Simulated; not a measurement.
Intended: hydrogen bromide (HBr), singlet, at a GFN2-xTB geometry, BLYP/def2-SVP.

The program was given this input:
Input:
```yaml
crystal:
  periodic: [true, true, true]
  atoms:
    - {symbol: Br, position_ang: [-0.00000000, -0.00000000, -0.03893503]}
    - {symbol: H, position_ang: [0.00000000, 0.00000000, 1.36272591]}
basis:
  gaussian:
    orbitals: def2-SVP
hamiltonian:
  xc: blyp
```

The log (banner, timings and long lists left out):

```
Error: YAML parse error: error: line 2 column 3: crystal: missing field `lattice` (a structure is typed as `lattice` and `atoms`, a molecule's as `atoms` in Å alone, or read from a run's directory, `checkpoint`)
 --> <input>:2:3
  |
1 | crystal:
2 |   periodic: [true, true, true]
  |   ^ crystal: missing field `lattice` (a structure is typed as `lattice` and `atoms`, a molecule's as `atoms` in Å alone, or read from a run's directory, `checkpoint`)
3 |   atoms:
4 |     - {symbol: Br, position_ang: [-0.00000000, -0.00000000, -0.0389…
  |
```

Question: Why isn't this the intended calculation, and what should change?

Answer: periodic was left true beside a Gaussian basis. The program stops before any SCF cycle: `Error: YAML parse error: error: line 2 column 3: crystal: missing field 'lattice' (a structure is typed as 'lattice' and 'atoms', a molecule's as 'atoms' in Å alone, or read from a run's directory, 'checkpoint')`. Mend: periodic: [false, false, false].
```diff
 crystal:
-  periodic: [true, true, true]
+  periodic: [false, false, false]
   atoms:
```
The mended run converges to -2574.46366 Eh.
